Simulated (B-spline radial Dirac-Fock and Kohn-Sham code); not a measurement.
Model: relativistic Hartree-Fock (Dirac-Fock) wave functions, averaged over the configuration. Program: a radial B-spline solver.

Question: This computed X-ray form factor belongs to an atom or ion in its tabulated ground configuration. Which?

```
sin θ/λ (Å⁻¹)      f₀
         0.06  87.378
         0.25  78.578
         0.38  69.593
         0.57  57.314
         0.86  44.168
         1.05  38.285
         1.29  32.527
         1.58  26.951
         3.59  11.650
```

Answer: Md¹³⁺, with 88 electrons in [Xe] 4f14 5d10 5f6 6s2 6p2. f₀ tends to the number of electrons as s goes to zero, which the first rows give only roughly, and the rate of fall reflects the nuclear charge, 101.
